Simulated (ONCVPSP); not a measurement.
## LDA (Perdew-Wang 92) ONCV dataset for Gd, scalar-relativistic all-electron reference.

The input file (ONCVPSP 4.0.1):

```
# ATOM AND REFERENCE CONFIGURATION
# atsym  z   nc   nv     iexc    psfile
  Gd 64.00    9    5  -001012      upf
#
#   n    l    f
    1    0    2.00
    2    0    2.00
    2    1    6.00
    3    0    2.00
    3    1    6.00
    3    2   10.00
    4    0    2.00
    4    1    6.00
    4    2   10.00
    4    3    7.00
    5    0    2.00
    5    1    6.00
    5    2    1.00
    6    0    2.00
#
# PSEUDOPOTENTIAL AND OPTIMIZATION
# lmax
    3
#
#   l,   rc,      ep,       ncon, nbas, qcut
    0    2.15    0.00    3    8    6.50
    1    2.30    0.00    4    7    6.90
    2    2.05    0.00    4    8    4.50
    3    1.00    0.00    4    9   18.00
#
# LOCAL POTENTIAL
# lloc, lpopt,  rc(5),   dvloc0
    4    5    0.80    3.00
#
# VANDERBILT-KLEINMAN-BYLANDER PROJECTORs
# l, nproj, debl
    0    2    1.20
    1    2    2.30
    2    2    3.40
    3    2    1.40
#
# MODEL CORE CHARGE
# icmod, fcfact, rcfact
    2    0.55    0.75
#
# LOG DERIVATIVE ANALYSIS
# epsh1, epsh2, depsh
   -3.00    5.00    0.02
#
# OUTPUT GRID
# rlmax, drl
    6.00    0.01
#
# TEST CONFIGURATIONS
# ncnf
    4
# nvcnf
#   n    l    f
    5
    4    3    7.00
    5    0    2.00
    5    1    6.00
    5    2    1.00
    6    0    1.00
#
    5
    4    3    7.00
    5    0    2.00
    5    1    6.00
    5    2    1.00
    6    0    0.00
#
    5
    4    3    7.00
    5    0    2.00
    5    1    6.00
    5    2    0.00
    6    0    0.00
#
    5
    4    3    6.00
    5    0    2.00
    5    1    6.00
    5    2    2.00
    6    0    1.00
#
```

Command:

```bash
oncvpsp.x < Gd.dat > Gd.out
```

Output (shortened: citation, most of the input echo, consistency checks and plot data are left out):

```
ONCVPSP  (Optimized Norm-Conservinng Vanderbilt PSeudopotential)
scalar-relativistic version 4.0.1

#   n    l    f        energy (Ha)
    1    0    2.00    -1.8395825E+03
    2    0    2.00    -3.0378076E+02
    2    1    6.00    -2.7044688E+02
    3    0    2.00    -6.7326516E+01
    3    1    6.00    -5.7000425E+01
    3    2   10.00    -4.3339652E+01
    4    0    2.00    -1.3541581E+01
    4    1    6.00    -1.0135583E+01
    4    2   10.00    -5.4233193E+00
    4    3    7.00    -3.2718721E-01
    5    0    2.00    -1.8327903E+00
    5    1    6.00    -1.0056690E+00
    5    2    1.00    -9.8863362E-02
    6    0    2.00    -1.5689338E-01

Reference configufation results
  iterations    30
  all-electron total energy (Ha)   -1.12635660D+04

Begin loop to  construct optimized pseudo wave functions
and semi-local pseudopoentials for all angular momenta

Calculating optimized projector #   1

 for l=   0

    Fraction of norm inside rc  0.951320
    Optimizing pswf for qcut=   6.50 a_B^-1,  ecut=  21.12 Ha
    Residual kinetic energy error=  1.03D-07 Ha

    Energy error per electron        Cutoff
         Ha          eV             Ha
         0.01000     0.27211        9.51
         0.00100     0.02721       12.93
         0.00010     0.00272       15.46
         0.00001     0.00027       17.61

Calculating optimized projector #   2

 for l=   0

    Fraction of norm inside rc  0.062983
    Optimizing pswf for qcut=   6.50 a_B^-1,  ecut=  21.12 Ha
    Residual kinetic energy error=  5.96D-08 Ha

    Energy error per electron        Cutoff
         Ha          eV             Ha
         0.01000     0.27211        6.77
         0.00100     0.02721       11.38
         0.00010     0.00272       14.60
         0.00001     0.00027       17.00

   Wellstate for l =  1  n =  7
     eigenvalue =   1.2943
     asymptotic potential =   1.7943
     half-point radius =  4.3426

Calculating optimized projector #   1

 for l=   1

    Fraction of norm inside rc  0.904045
    Optimizing pswf for qcut=   6.90 a_B^-1,  ecut=  23.81 Ha
    Residual kinetic energy error=  4.71D-08 Ha

    Energy error per electron        Cutoff
         Ha          eV             Ha
         0.01000     0.27211        5.20
         0.00100     0.02721        9.30
         0.00010     0.00272       14.76
         0.00001     0.00027       17.77

Calculating optimized projector #   2

 for l=   1

    Fraction of norm inside rc  0.160104
    Optimizing pswf for qcut=   6.90 a_B^-1,  ecut=  23.81 Ha
    Residual kinetic energy error=  2.49D-07 Ha

    Energy error per electron        Cutoff
         Ha          eV             Ha
         0.01000     0.27211        5.49
         0.00100     0.02721       13.23
         0.00010     0.00272       17.27
         0.00001     0.00027       20.10

   Wellstate for l =  2  n =  7
     eigenvalue =   3.3011
     asymptotic potential =   3.8011
     half-point radius =  3.3417

Calculating optimized projector #   1

 for l=   2

    Fraction of norm inside rc  0.322679
    Optimizing pswf for qcut=   4.49 a_B^-1,  ecut=  10.08 Ha
    Residual kinetic energy error=  1.12D-04 Ha

    Energy error per electron        Cutoff
         Ha          eV             Ha
         0.01000     0.27211        5.95
         0.00100     0.02721        8.19
         0.00010     0.00272       10.33
         0.00001     0.00027       18.85

Calculating optimized projector #   2

 for l=   2

    Fraction of norm inside rc  0.157494
    Optimizing pswf for qcut=   4.49 a_B^-1,  ecut=  10.08 Ha
    Residual kinetic energy error=  1.14D-03 Ha

    Energy error per electron        Cutoff
         Ha          eV             Ha
         0.01000     0.27211        8.66
         0.00100     0.02721       10.27
         0.00010     0.00272       18.86
         0.00001     0.00027       34.12

   Wellstate for l =  3  n =  5
     eigenvalue =   1.0728
     asymptotic potential =   1.5728
     half-point radius =  3.2982

Calculating optimized projector #   1

 for l=   3

    Fraction of norm inside rc  0.706637
    Optimizing pswf for qcut=  17.99 a_B^-1,  ecut= 161.90 Ha
    Residual kinetic energy error=  2.77D-06 Ha

    Energy error per electron        Cutoff
         Ha          eV             Ha
         0.01000     0.27211      114.34
         0.00100     0.02721      131.07
         0.00010     0.00272      144.28
         0.00001     0.00027      155.00

Calculating optimized projector #   2

 for l=   3

    Fraction of norm inside rc  0.064134
    Optimizing pswf for qcut=  17.99 a_B^-1,  ecut= 161.90 Ha
    Residual kinetic energy error=  6.92D-07 Ha

    Energy error per electron        Cutoff
         Ha          eV             Ha
         0.01000     0.27211       99.27
         0.00100     0.02721      120.99
         0.00010     0.00272      137.35
         0.00001     0.00027      149.69

Construct Vanderbilt / Kleinmman-Bylander projectors

B matrix Hermiticity error, ll=   0
   1   2    1.4315E-04

  Orthonormal projector coefficients  1.8191E+01  1.1217E+00

B matrix Hermiticity error, ll=   1
   1   2   -2.3260E-04

  Orthonormal projector coefficients  1.3511E+01  9.3783E-01

B matrix Hermiticity error, ll=   2
   1   2   -2.2797E-04

  Orthonormal projector coefficients  9.3266E+00  7.3839E-01

B matrix Hermiticity error, ll=   3
   1   2    2.9833E-04

  Orthonormal projector coefficients -2.1968E+01 -6.2685E+00

Model core correction analysis
  based on d2Exc/dn_idn_j

d2excae - all-electron derivatives

   -1.969433D-02   -1.218365D-02   -9.336668D-03   -3.279386D-03
   -1.206759D-03
   -1.218346D-02   -2.362104D-02   -2.103727D-02   -8.395721D-03
   -1.867425D-03
   -9.336518D-03   -2.103725D-02   -2.121703D-02   -1.153763D-02
   -3.267256D-03
   -3.279297D-03   -8.395702D-03   -1.153748D-02   -1.635984D-02
   -1.453648D-02
   -1.206678D-03   -1.867378D-03   -3.266948D-03   -1.453257D-02
   -2.246402D-02

d2excps - pseudofunction derivatives with no core correction

   -4.986075D-02   -2.173636D-02   -1.450287D-02   -3.834890D-03
   -2.030646D-03
   -2.173668D-02   -2.599759D-02   -2.282648D-02   -8.988055D-03
   -2.086884D-03
   -1.450299D-02   -2.282650D-02   -2.261171D-02   -1.205017D-02
   -3.422283D-03
   -3.834833D-03   -8.988061D-03   -1.205004D-02   -1.660558D-02
   -1.457085D-02
   -2.030629D-03   -2.086848D-03   -3.421979D-03   -1.456694D-02
   -2.248390D-02

rms 2nd derivative error    6.821491E-03

amplitude prefactor, scale prefactor
   14.0712    1.1320

d2excps - pseudofunction derivatives with core correction

   -2.640100D-02   -1.465956D-02   -1.079247D-02   -3.389702D-03
   -1.400562D-03
   -1.465943D-02   -2.182524D-02   -2.023770D-02   -8.561975D-03
   -1.759992D-03
   -1.079234D-02   -2.023764D-02   -2.090025D-02   -1.174869D-02
   -3.228131D-03
   -3.389615D-03   -8.561948D-03   -1.174854D-02   -1.654476D-02
   -1.454141D-02
   -1.400484D-03   -1.759938D-03   -3.227822D-03   -1.453750D-02
   -2.245685D-02

rms 2nd derivative error    1.629565E-03

Pseudoatom total energy -111.725063

Diagnostic tests using Vanderbilt-Kleinman-Bylander pseudopotentials
  1 or more projectors used as specified by nproj input data

   l    rcore       rmatch      e in        delta e   norm test  slope test

   0   2.1525917   2.2179490  -1.8327903   0.0000023   1.0001428   1.0001367
   0   2.1525917   2.2179490  -0.1568934   0.0000022   1.0000307   1.0000195

   1   2.3127965   2.3830180  -1.0056690   0.0000017   1.0001702   1.0001746
   1   2.3127965   2.3830180   1.2943310   0.0000220   1.0001320   1.0001320

   2   2.0520022   2.1143054  -0.0988634   0.0000020   1.0000267   1.0000338
   2   2.0520022   2.1143054   3.3011366   0.0000730   1.0003097   1.0003097

   3   1.0009678   1.0313594  -0.3271872   0.0000378   1.0003173   1.0002541
   3   1.0009678   1.0313594   1.0728128  -0.0000245   1.0005923   1.0005923

 Testing for bound ghosts
   n   l    E NL Schr. Eq   E Basis Diag.   E Cutoff

       0                      -13.361660     57.10  WARNING - GHOST(-)
   1   0       -1.832788       -1.832780     57.10
   2   0       -0.156891       -0.127404     57.10

       1                       -1.690008     41.85  WARNING - GHOST(-)
   2   1       -1.005667       -1.005658     41.85

   3   2       -0.098861       -0.086965     81.54

   4   3       -0.327149       -0.317890    492.45

 Testing for highly-localized positive-energy ghosts
       l    <radius>/rc     E Basis Diag.   E Cutoff

       2        0.620508        6.521453     81.54  WARNING - GHOST(+)

Test configuration 0

   n   l     f        eae           eps        diff
   1   0  2.0000-1839.58252182
   2   0  2.0000 -303.78076381
   2   1  6.0000 -270.44687651
   3   0  2.0000  -67.32651584
   3   1  6.0000  -57.00042474
   3   2 10.0000  -43.33965182
   4   0  2.0000  -13.54158112
   4   1  6.0000  -10.13558318
   4   2 10.0000   -5.42331933
   4   3  7.0000   -0.32718721   -0.32714939    3.78D-05
   5   0  2.0000   -1.83279026   -1.83278798    2.28D-06
   5   1  6.0000   -1.00566899   -1.00566731    1.67D-06
   5   2  1.0000   -0.09886336   -0.09886132    2.05D-06
   6   0  2.0000   -0.15689338   -0.15689122    2.16D-06

    Total energies and differences
      AE_ref= -1.12635660D+04  AE_tst= -1.12635660D+04  dif=  0.00D+00
      PS_ref= -1.11725063D+02  PS_tst= -1.11725063D+02  dif=  1.42D-14
      PSP excitation error= -1.42D-14

Test configuration 1

   n   l     f        eae           eps        diff
   1   0  2.0000-1839.82009663
   2   0  2.0000 -304.01721131
   2   1  6.0000 -270.68339737
   3   0  2.0000  -67.56258686
   3   1  6.0000  -57.23650401
   3   2 10.0000  -43.57572353
   4   0  2.0000  -13.77776827
   4   1  6.0000  -10.37180183
   4   2 10.0000   -5.65954852
   4   3  7.0000   -0.56322899   -0.56397450   -7.46D-04
   5   0  2.0000   -2.06898949   -2.06908089   -9.14D-05
   5   1  6.0000   -1.24118815   -1.24115383    3.43D-05
   5   2  1.0000   -0.31765592   -0.31758623    6.97D-05
   6   0  1.0000   -0.35074742   -0.35075395   -6.53D-06

    Total energies and differences
      AE_ref= -1.12635660D+04  AE_tst= -1.12633143D+04  dif=  2.52D-01
      PS_ref= -1.11725063D+02  PS_tst= -1.11473266D+02  dif=  2.52D-01
      PSP excitation error= -6.77D-05

Test configuration 2

   n   l     f        eae           eps        diff
   1   0  2.0000-1840.09721170
   2   0  2.0000 -304.29259313
   2   1  6.0000 -270.95890160
   3   0  2.0000  -67.83707025
   3   1  6.0000  -57.51100440
   3   2 10.0000  -43.85025930
   4   0  2.0000  -14.05243533
   4   1  6.0000  -10.64653880
   4   2 10.0000   -5.93433578
   4   3  7.0000   -0.83755099   -0.83934492   -1.79D-03
   5   0  2.0000   -2.34336610   -2.34357913   -2.13D-04
   5   1  6.0000   -1.51360739   -1.51354390    6.35D-05
   5   2  1.0000   -0.56611276   -0.56594500    1.68D-04

    Total energies and differences
      AE_ref= -1.12635660D+04  AE_tst= -1.12628597D+04  dif=  7.06D-01
      PS_ref= -1.11725063D+02  PS_tst= -1.11018522D+02  dif=  7.07D-01
      PSP excitation error= -1.99D-04

Test configuration 3

psatom: WARNING lschvkbb convergence error n,l,iter=   3   2   4
ea(ii),et,emin,emax -1.069392E-01 -1.176332E-01 -1.176332E-01 -1.176332E-01
run_config: WARNING for fully non-local PS atom, stg. 1
 WARNING no output for configuration 4

Test configuration 4

   n   l     f        eae           eps        diff
   1   0  2.0000-1840.09248857
   2   0  2.0000 -304.31346906
   2   1  6.0000 -270.97576010
   3   0  2.0000  -67.89878718
   3   1  6.0000  -57.57179102
   3   2 10.0000  -43.90703151
   4   0  2.0000  -14.08744717
   4   1  6.0000  -10.67370540
   4   2 10.0000   -5.94880873
   4   3  6.0000   -0.81112401   -0.82990847   -1.88D-02
   5   0  2.0000   -2.20650865   -2.21781863   -1.13D-02
   5   1  6.0000   -1.34966418   -1.35143438   -1.77D-03
   5   2  2.0000   -0.36589696   -0.36230915    3.59D-03
   6   0  1.0000   -0.36960982   -0.37126006   -1.65D-03

    Total energies and differences
      AE_ref= -1.12635660D+04  AE_tst= -1.12629696D+04  dif=  5.96D-01
      PS_ref= -1.11725063D+02  PS_tst= -1.11119671D+02  dif=  6.05D-01
      PSP excitation error= -8.97D-03
```

Note: ghosts flagged at negative energy: s at -363.6 eV, p at -46.0 eV; GHOST(+) flagged for d at 177.5 eV. A true bound ghost makes a file unfit for plane-wave use.

The run took about 5.7 s on one core of a shared server CPU.
